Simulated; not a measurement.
One geometry of C₂H₆AlBr⁺, that is AlMe2Br with one electron fewer, several levels of theory.

```yaml
crystal:
  periodic: [false, false, false]
  atoms:
    - {symbol: Al, position_ang: [-0.312785, -0.533427, 0.000169]}
    - {symbol: C, position_ang: [1.632147, -0.624115, -0.001933]}
    - {symbol: H, position_ang: [2.039392, -0.197096, 0.931015]}
    - {symbol: H, position_ang: [2.053515, -0.026364, -0.828229]}
    - {symbol: H, position_ang: [2.011171, -1.652895, -0.094903]}
    - {symbol: C, position_ang: [-1.341062, 1.119940, 0.004052]}
    - {symbol: H, position_ang: [-1.187381, 1.670736, -0.940277]}
    - {symbol: H, position_ang: [-1.007945, 1.790884, 0.814173]}
    - {symbol: H, position_ang: [-2.421820, 0.949688, 0.121141]}
    - {symbol: Br, position_ang: [-1.465221, -2.497352, -0.005209]}
basis:
  gaussian: {orbitals: def2-TZVP, initial_orbitals: start.molden}
total_charge: 1
magnetization: {spin_polarized: true, initial_magnetization: 1}
hamiltonian: {xc: {name: LC-wPBE, parameters: {omega: 0.15/bohr}}}
scf: {omitted_lower_state_checks: [starts]}
output: {orbitals: {seedname: orbitals}}
```

The file start.molden holds the orbitals of an earlier run on this structure, at another level or in another basis.

```sh
$ dft run in.yaml --threads 4 --pin off --events-out ev --progress --plain --max-ram 3916MiB
```

Output, abridged:

```
Functional definition: LC-wPBE
1259 factors; their error is unknown
158 factors; integrals over basis functions are off by at most 1.4e-6 eV
mean field evaluation 1: about -78792.7218 eV, gradient 8.0e0 eV
mean field evaluation 2: about -78792.8085 eV, gradient 1.0e-1 eV
mean field evaluation 4: about -78792.7682 eV, gradient 5.9e-4 eV
mean field evaluation 8: about -78792.7682 eV, gradient 2.2e-5 eV
mean field -78792.76824420 eV, -2895.5808253178 hartree, gradient 3.1e-5 eV, S^2 0.755375; 0 other end points of the search recorded, 0 dependent functions left out
reference -78792.76824425 eV, -2895.5808253198 hartree; 33, 32 occupied and 150, 151 virtual orbitals, 1259 factors
Total energy: -78792.76824425 eV, -2895.5808253198 hartree
Checks for a lower state left out: starts
```

It took 3.8 s on 4 threads of Intel Xeon Platinum 8488C on a shared host.

As the first input, with `hamiltonian: {xc: {name: LC-wPBE, parameters: {omega: 0.2/bohr}}}` (abridged; 4.1 s):

```
Functional definition: LC-wPBE
mean field -78793.18175122 eV, -2895.5960214204 hartree, gradient 3.3e-5 eV, S^2 0.757795
Total energy: -78793.18175125 eV, -2895.5960214215 hartree
Checks for a lower state left out: starts
```

As the first input, with `hamiltonian: {xc: {name: LC-wPBE, parameters: {omega: 0.1/bohr}}}` (abridged; 3.7 s):

```
Functional definition: LC-wPBE
mean field -78792.42305754 eV, -2895.5681399421 hartree, gradient 2.8e-5 eV, S^2 0.753887
Total energy: -78792.42305768 eV, -2895.5681399472 hartree
Checks for a lower state left out: starts
```

As the first input, with `hamiltonian: {xc: pbe0, dispersion: d4}` (abridged; 4.3 s):

```
Functional definition: PBE0
mean field -78795.02264195 eV, -2895.6636729069 hartree, gradient 2.3e-5 eV, S^2 0.759954
Total energy: -78795.16376055 eV, -2895.6688589198 hartree
Checks for a lower state left out: starts
```

As the first input, with `hamiltonian: {xc: {name: LC-wPBE, parameters: {omega: 0.3/bohr}}}` (abridged; 4.9 s):

```
Functional definition: LC-wPBE
mean field -78794.13502045 eV, -2895.6310534186 hartree, gradient 2.5e-5 eV, S^2 0.764447
Total energy: -78794.13502046 eV, -2895.6310534191 hartree
Checks for a lower state left out: starts
```

As the first input, with `hamiltonian: {xc: r2scan, dispersion: d4}` (abridged; 4.4 s):

```
Functional definition: r2SCAN
mean field -78806.67532578 eV, -2896.0919011392 hartree, gradient 1.5e-5 eV, S^2 0.757045
Total energy: -78806.71596560 eV, -2896.0933946252 hartree
Checks for a lower state left out: starts
```

First input, but with `hamiltonian: {xc: pbe, dispersion: d4}` (abridged; 2.5 s):

```
Functional definition: PBE
mean field -78791.83561706 eV, -2895.5465519025 hartree, gradient 2.5e-5 eV, S^2 0.753122
Total energy: -78791.99944256 eV, -2895.5525723786 hartree
Checks for a lower state left out: starts
```

Geometry: PBE0-D4/def2-SVP, that of the neutral singlet.
